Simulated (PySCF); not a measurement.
**Two-photon absorption: `COC(=O)c1ccco1`, C6H6O3**

Cartesian coordinates in Å; atom numbers follow the order of the lines, from 1:
```xyz
15

C     2.896   -0.121   -0.481
O     1.491   -0.001   -0.608
C     0.786   -0.342    0.472
O     1.271   -0.731    1.506
C    -0.658   -0.194    0.270
C    -1.689   -0.439    1.139
C    -2.881   -0.128    0.430
C    -2.477    0.280   -0.812
O    -1.142    0.243   -0.915
H     3.181   -1.156   -0.243
H     3.275    0.533    0.318
H     3.318    0.177   -1.448
H    -1.578   -0.799    2.159
H    -3.906   -0.197    0.788
H    -3.018    0.615   -1.694
```

Computed, not measured: TDDFT CAM-B3LYP/aug-cc-pVDZ excited states, vertical, gas phase (PySCF 2.14.0). Geometry: PBE0-D3(BJ)/def2-SVP.

Give the one- and two-photon strengths of the lowest singlets.

δ for parallel linear polarisation; σ at the peak of a Lorentzian of half width 0.1 eV, single beam; Ω is circular over linear.
| state | E (eV) | f | photon λ (nm) | δ (au) | σ (GM) | Ω | main |
| --- | --- | --- | --- | --- | --- | --- | --- |
| S1 | 5.33 | 0.384 | 465 | 201 | 2.09 | 0.94 | HOMO→LUMO 0.97 |
| S2 | 5.39 | 0.000 | 460 | 0.11 | 0.00 | 1.23 | HOMO−1→LUMO 0.89 |
| S3 | 6.24 | 0.005 | 398 | 112 | 1.59 | 1.50 | HOMO→LUMO+1 0.84 |
| S4 | 6.43 | 0.011 | 385 | 242 | 3.67 | 0.95 | HOMO−2→LUMO 0.75, HOMO→LUMO+8 0.17 |
| S5 | 6.83 | 0.018 | 363 | 27.6 | 0.47 | 1.50 | HOMO→LUMO+2 0.35, HOMO→LUMO+3 0.26 |
| S6 | 6.96 | 0.000 | 356 | 28.7 | 0.51 | 1.50 | HOMO→LUMO+3 0.65, HOMO→LUMO+2 0.20 |

Among these, the strongest one-photon state is S1, the strongest two-photon state S4, with a dipole change of 1.6 D (relaxed, norm of the difference vector).

The PySCF run behind this (15 atoms in its input) took 86 s of wall time on one thread of Arm Neoverse V1. The host was shared with other jobs, which can slow a run.
